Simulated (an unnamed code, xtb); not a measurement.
System: InBr, net charge 0, singlet state. SMILES: [In][Br]

Atoms: In1, Br2. Bonds: In1-Br2.

Optimised bond lengths (Å) and angles (degrees) at several levels: GFN2-xTB with xtb; PBE/def2-TZVP with the unnamed code; B3LYP-D3(BJ)/def2-TZVP with the unnamed code; wB97X-V/def2-TZVP with the unnamed code; MP2/def2-TZVP with the unnamed code.

| coordinate | GFN2-xTB | PBE/def2-TZVP | B3LYP-D3(BJ)/def2-TZVP | wB97X-V/def2-TZVP | MP2/def2-TZVP |
|---|---|---|---|---|---|
| In1-Br2 | 2.575 | 2.589 | 2.596 | 2.556 | 2.583 |
